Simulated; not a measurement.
Reactions of `CCCCCC(C)(C)C`.

Isolated molecules relaxed with PBE0-D4/def2-TZVP; ΔE leaves out vibrations. CBS: MP2 limit from def2 TZ/QZ plus the TZ coupled-cluster correction, frozen cores. This one scheme is used for every species, atoms too. For atomizations the MP2-based limit and the directly extrapolated one differ by several kJ/mol either way, and by 10 to 25 for some Ge, Se and Sn compounds, so smaller differences from it don't rank the levels. No spin–orbit coupling; open shells (•) take unrestricted orbitals. Spin–orbit coupling would lower the free atoms: a little for C. For Ga outer-core shells are correlated without core-valence functions, so the limit isn't a true one: a few kJ/mol of doubt a bond, and 10 to 20 or more in all where bonds break to atoms. Scalar relativity is left out up to krypton. One conformer a species, not always the lowest.

| reaction | CCSD/CBS(def2) (eV) |
| --- | --- |
| `CCCCCC(C)(C)C` + `[NH2][Al]([OH])[F]` → `C[NH][Al]([OH])[F]` + `CCCCC(C)(C)C` | 0.39 |
| `CCCCCC(C)(C)C` + `C=CCCCCCCCC` → `C=CCCCCCCCCCC` + `CCCC(C)(C)C` | -0.11 |
| `CCCCCC(C)(C)C` + tert-butanol → `CC(C)(C)OC(C)(C)C` + `CCCCC` | 0.51 |
| `CCCCCC(C)(C)C` + `CCCCCCCS` → `CCCCCCCCCCS` + `CCC(C)(C)C` | -0.02 |
| `CCCCCC(C)(C)C` + H₂S → `CCCCCS` + `CC(C)C` | 0.12 |
| `CCCCCC(C)(C)C` + `[AlH2][Cl]` → `CC(C)(C)[CH2][AlH][Cl]` + `CCCC` | -0.41 |
| `CCCCCC(C)(C)C` + `[OH][Ga]([F])[F]` → `C[O][Ga]([F])[F]` + `CCCCCC(C)C` | 0.67 |
| `CCCCCC(C)(C)C` → 9 C• + 20 H• | 119.00 |
| `CCCCCC(C)(C)C` + `CS[SiH](O)F` → `CO[SiH](F)SC` + `CCCCCC(C)C` | 0.60 |
| `CCCCCC(C)(C)C` + H–F → `CCCCF` + `CC(C)(C)C` | 0.32 |

(1) Give the CCSD(T)/CBS values in the same order. (An estimate is asked.)

Largest T1 diagnostic: 0.015, for `[OH][Ga]([F])[F]`.

Results:

(1) The program gave: 0.40, -0.11, 0.50, -0.01, 0.14, -0.41, 0.71, 120.34, 0.64, 0.37 eV.

Wall times of runs on species here (2 to 36 atoms): PBE0-D4/def2-TZVP relaxation (27 runs), 0.6 s to 2 min each on 2 to 11 threads, plus one NVIDIA H100 GPU for 15 of the runs; PBE0-D4/def2-TZVP vibrational analysis (9 runs), 1.2 s to 5.2 min each on 2 to 4 threads. They ran on various AMD EPYC, Arm Neoverse and Intel Xeon processors (where recorded). Some hosts and some GPUs were shared, so the times are rough. The program was a development build.
